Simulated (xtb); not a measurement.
H₃Cl₂HfOSi, charge +1, singlet, at the geometry of the source list (GFN-xTB shapes and energies of metal compounds can be far from the true ones) (the multiplicity is a formal guess). Base run: xtb with GFN2-xTB.

Here is a job for xtb.
```
$ xtb mol.xyz --gfn 2 --chrg 1 --uhf 0 --json

# file mol.xyz
8

Hf     0.95880000     0.02130000     1.49190000
Cl     0.32810000    -0.74760000     3.48090000
Cl     1.31160000     2.18530000     1.86010000
O     -0.33520000    -0.11840000     0.17100000
Si    -0.55710000    -0.29870000    -1.49290000
H     -0.08010000     0.97970000    -2.05070000
H     -1.97430000    -0.58950000    -1.66540000
H      0.34820000    -1.43220000    -1.79480000
```

The base run was repeated with changes; each row names its change, and settings that it needs were set with it.

| change | ΔE vs base (kcal/mol) | SCF cycles |
|---|---|---|
| base | 0.000 | 28 |
| charge = 2; multiplicity = 2 | 422.8 | 56 |
| charge = 2; multiplicity = 4 | 497.9 | 74 |
| charge = 0; multiplicity = 2 | -259.7 | 25 |
| charge = 1; multiplicity = 3 | 64.1 | 43 |
| charge = 1; multiplicity = 5 | 149.8 | 42 |
| charge = 3; multiplicity = 1 | 959.8 | 63 |

All states are at the same geometry, so the differences are vertical. In GFN-xTB differences between charges lack an empirical shift and aren't ionisation energies, and spin states lack spin polarisation.
